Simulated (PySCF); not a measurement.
trans-1,3,3,3-tetrafluoropropene (C₃H₂F₄), SMILES F/C=C/C(F)(F)F.

Coordinates come from a B3LYP-D3(BJ)/def2-SVP optimisation.

Two levels are set side by side: PBE/def2-TZVP (PySCF) and HF/def2-TZVP (PySCF). Same geometry, gas phase. Differences are taken from unrounded values.

| quantity | HF |
|---|---|
| orbital gap (eV) | 14.72 |
| highest occupied level (eV) | -11.46 |
| lowest empty level (eV) | 3.26 |
| dipole moment (D) | 1.28 |
| mean polarisability (bohr³) | 35.9 |

Q: What does PBE give, and how far is it from HF? (The exact figures need the calculation; the answer reports its results.)

A: 
```
quantity                       PBE  PBE minus HF
---------------------------  -----  ------------
orbital gap (eV)              5.46         -9.26
highest occupied level (eV)  -7.21          4.24
lowest empty level (eV)      -1.75         -5.01
dipole moment (D)             1.18         -0.10
mean polarisability (bohr³)   39.8           3.9
```

Without exact exchange PBE keeps part of each electron's self-repulsion, which lifts occupied levels and narrows the gap. Loosely held outer electrons make PBE densities more polarisable. Differences between two approximate levels are no errors against the true value.

Rough cost on one machine, each run with all the roots and properties that it gave: HF against PBE about 1/3.
